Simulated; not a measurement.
The cobalt ion Co4+, 23 electrons, occupied as [Ar] 3d5. Method: scalar-relativistic Kohn-Sham, PW91, spin-polarised, spherical densities, finite nucleus; open shells are filled with parallel spins first; Fermi nuclear charge, rms radius 3.7875 fm; computed with a radial shooting solver on a logarithmic mesh with Libxc functionals.

Local quantities along the radius. ELF = 1/(1 + alpha^2) is the electron localisation function; alpha = (tau - tau_W)/tau_unif compares the Pauli kinetic energy density with that of the uniform gas (summed over spins); -r V(r) is the screened charge that the Kohn-Sham potential of spin up presents (atomic units); s = |grad rho|/(2 (3 pi^2)^(1/3) rho^(4/3)) is the reduced gradient; 4 pi r^2 rho is in e/bohr. tau is taken from the large components.

r (bohr)    ELF    alpha  -r V(r)       s  4 pi r^2 rho
0.004274  1.000  0.01830    26.62  0.4506         2.680
0.005434  1.000  0.01971    26.50  0.4470         4.030
0.006853  1.000  0.02173    26.36  0.4484         5.883
0.008711  0.999  0.02481    26.18  0.4552         8.520
0.01107   0.999  0.02950    25.94  0.4678         12.01
0.01397   0.999  0.03656    25.66  0.4867         16.20
0.01775   0.998  0.04852    25.30  0.5146         21.17
0.02257   0.995  0.06953    24.85  0.5534         26.22
0.02846   0.989   0.1076    24.32  0.6034         30.30
0.03618   0.966   0.1878    23.67  0.6687         32.55
0.046     0.882   0.3650    22.90  0.7400         32.06
0.05801   0.652   0.7310    22.02  0.7796         29.37
0.07375   0.361    1.331    20.96  0.7043         26.34
0.09375   0.286    1.579    19.76  0.4776         26.03
0.1182    0.445    1.116    18.50  0.3095         29.67
0.1503    0.702   0.6513    17.09  0.3196         35.05
0.1911    0.818   0.4723    15.55  0.4458         36.42
0.241     0.777   0.5362    14.01  0.6269         30.59
0.3063    0.450    1.106    12.38  0.7878         20.61
0.3894    0.188    2.080    10.74  0.5568         14.55
0.495     0.405    1.212    9.278  0.2221         15.53
0.6243    0.737   0.5968    7.903  0.3021         17.99
0.7936    0.806   0.4900    6.652  0.5160         16.02
1.009     0.729   0.6103    5.725  0.8141         10.04
1.272     0.500    1.001    5.136   1.277         4.564
1.617     0.187    2.082    4.728   2.150         1.430
2.056     0.036    5.147    4.487   3.954        0.3140
2.593     0.005    14.80    4.589   8.111       0.04977
3.297     0.000    64.22    4.143   22.03      0.004123

On this mesh the ELF has minima near r = 0.094, 0.39 bohr, which separate the shells, and maxima near 0.22 (0.82), 0.79 (0.81).

The run behind this needed 0.19 s of wall time on one thread (processor not recorded).
